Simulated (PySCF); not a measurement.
Species: cis-Sn(NCMe)2Cl4, C₄H₆Cl₄N₂Sn.
Cartesian coordinates in Å at the PBE0-D3(BJ)/def2-SVP level; atoms count from 1:
```xyz
17
C4H6Cl4N2Sn angstrom
Sn    -1.4901    0.0413   -1.4832
N     -1.2618    0.0256    0.9542
C     -1.4357    0.0076    2.0929
C     -1.6605   -0.0143    3.5224
H     -2.7404   -0.0707    3.7219
H     -1.2576    0.9004    3.9798
H     -1.1663   -0.8895    3.9672
Cl    -1.1762    0.0594   -3.8210
N      0.9479    0.0454   -1.2797
C      2.0874    0.0058   -1.4440
C      3.5183   -0.0427   -1.6550
H      3.7284   -0.0697   -2.7339
H      3.9366   -0.9443   -1.1856
H      3.9930    0.8477   -1.2190
Cl    -3.8240    0.0164   -1.1396
Cl    -1.1297    2.3488   -1.0950
Cl    -1.0977   -2.2677   -1.1222
```

Computed, not measured: PBE0-D3(BJ)/def2-SVP geometry optimisation, gas phase, def2 core potentials past Kr in PySCF.

(1) Which atoms are bound to Sn1, and at what distances?

(2) List the angles at Sn1.

(3) Describe the arrangement about Sn1 in numbers.

(4) What are the other bond lengths?

(5) Give some angles away from the centre.

(6) What are the rotational constants (commonest isotopes, rigid rotor)?

Answers

(1) 6 atoms: Cl8 2.359 Å, Cl15 2.359 Å, Cl16 2.368 Å, Cl17 2.370 Å, N9 2.446 Å, N2 2.448 Å. The nearest atom not counted as bound is C3, at 3.58 Å (others tie with it).

(2) 
```json
{"angle": "N2–Sn1–Cl8", "degrees": "167.0", "distance of the outer atoms (Å)": "4.78"}
{"angle": "N9–Sn1–Cl15", "degrees": "166.8", "distance of the outer atoms (Å)": "4.77"}
{"angle": "Cl16–Sn1–Cl17", "degrees": "154.1", "distance of the outer atoms (Å)": "4.62"}
{"angle": "Cl8–Sn1–Cl15", "degrees": "106.0", "distance of the outer atoms (Å)": "3.77"}
{"angle": "Cl15–Sn1–Cl16", "degrees": "97.9", "distance of the outer atoms (Å)": "3.56"}
{"angle": "Cl8–Sn1–Cl17", "degrees": "97.8", "distance of the outer atoms (Å)": "3.56"}
{"angle": "Cl8–Sn1–Cl16", "degrees": "97.7", "distance of the outer atoms (Å)": "3.56"}
{"angle": "Cl15–Sn1–Cl17", "degrees": "97.5", "distance of the outer atoms (Å)": "3.56"}
{"angle": "Cl8–Sn1–N9", "degrees": "87.1", "distance of the outer atoms (Å)": "3.31"}
{"angle": "N2–Sn1–Cl15", "degrees": "87.0", "distance of the outer atoms (Å)": "3.31"}
{"angle": "N9–Sn1–Cl16", "degrees": "80.4", "distance of the outer atoms (Å)": "3.11"}
{"angle": "N2–Sn1–Cl16", "degrees": "80.1", "distance of the outer atoms (Å)": "3.10"}
{"angle": "N2–Sn1–Cl17", "degrees": "80.0", "distance of the outer atoms (Å)": "3.10"}
{"angle": "N2–Sn1–N9", "degrees": "79.9", "distance of the outer atoms (Å)": "3.14"}
{"angle": "N9–Sn1–Cl17", "degrees": "79.9", "distance of the outer atoms (Å)": "3.09"}
```

(3) The three widest angles are 167.0°, 166.8° and 154.1°, the others run from 79.9° to 106.0°.

(4) N2–C3, N9–C10 1.152 Å; C3–C4, C10–C11 1.447 Å. (A selection.)

(5) Sn1–N2–C3 166.0°, N2–C3–C4 179.7°, Sn1–N9–C10 166.9°.

(6) A = 466.0, B = 400.9, C = 317.2 MHz: an asymmetric top.

Point group: near C2v, missed by 0.15 Å at most; the miss may be what the optimiser left on a soft mode (Cs holds within 0.08 Å). Charge 0, singlet. No frequency check.

The PBE0-D3(BJ)/def2-SVP geometry optimisation behind this (17 atoms in its input) took 6.4 min of wall time on one thread of Arm Neoverse V2, with a peak memory of 1.2 GiB. The host was shared with other jobs, which can slow a run.
